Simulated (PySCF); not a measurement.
C3H12N2Si, SMILES CC(C)[SiH](N)N. Atoms are numbered in the order given.

```xyz
18

C     -1.6300    -0.9844     1.1943
C     -1.0828     0.2090     0.3977
C     -1.6993     0.2909    -1.0070
Si     0.8214     0.1232     0.3077
N      1.4973    -1.2146    -0.5835
N      1.3276     1.5639    -0.5394
H     -2.7394    -0.9626     1.2590
H     -1.2335    -1.0116     2.2304
H     -1.3482    -1.9442     0.7090
H     -1.3313     1.1453     0.9518
H     -1.4625    -0.6236    -1.5934
H     -2.8072     0.3735    -0.9667
H     -1.3073     1.1549    -1.5804
H      1.3413    -0.0896     1.7153
H      1.6444    -2.1076    -0.1095
H      1.2362    -1.3551    -1.5624
H      0.8776     2.4531    -0.3081
H      2.3280     1.7044    -0.7028
```
Charge 0, spin multiplicity 1.

Coordinates come from a PBE-D3(BJ)/def2-SVP optimisation. This is a generated structure with no PubChem entry under its InChIKey; it may be hypothetical. Other conformers were not sampled.

Method: PBE/def2-TZVP in PySCF.

ESP charges are fitted to the potential on shells at 1.4 to 2.0 van der Waals radii. Atomic charges (e):

```
atom  ESP fit  Löwdin  Mulliken  meta-Löwdin    IAO
----  -------  ------  --------  -----------  -----
C1      -0.59   -0.32     -0.37        -0.34  -0.42
C2       0.32   -0.40     -0.10        -0.31  -0.39
C3      -0.42   -0.32     -0.35        -0.34  -0.42
Si4      0.57    0.08      0.42         0.90   1.09
N5      -0.87   -0.25     -0.58        -0.72  -0.84
N6      -0.91   -0.26     -0.59        -0.72  -0.84
H7       0.15    0.12      0.11         0.11   0.13
H8       0.13    0.13      0.12         0.11   0.14
H9       0.12    0.12      0.10         0.10   0.13
H10     -0.02    0.15      0.07         0.10   0.13
H11      0.09    0.12      0.10         0.10   0.13
H12      0.09    0.12      0.11         0.11   0.13
H13      0.11    0.12      0.12         0.11   0.14
H14     -0.15   -0.04     -0.07        -0.15  -0.18
H15      0.34    0.16      0.22         0.23   0.27
H16      0.35    0.16      0.22         0.23   0.26
H17      0.32    0.16      0.22         0.23   0.26
H18      0.37    0.16      0.23         0.23   0.27
```

Computed Mayer and Wiberg (Löwdin basis) orders of the bonds:
```
bond     Mayer  Wiberg
-------  -----  ------
C1–C2     0.99    1.26
C2–C3     0.99    1.26
C2–Si4    0.92    1.00
Si4–N5    1.17    1.50
Si4–N6    1.17    1.49
C1–H7     0.96    0.90
C1–H8     0.96    0.90
C1–H9     0.97    0.90
C2–H10    0.91    0.79
C3–H11    0.97    0.90
C3–H12    0.96    0.90
C3–H13    0.96    0.90
Si4–H14   0.91    0.88
N5–H15    0.92    0.96
N5–H16    0.92    0.96
N6–H17    0.92    0.95
N6–H18    0.92    0.95
```
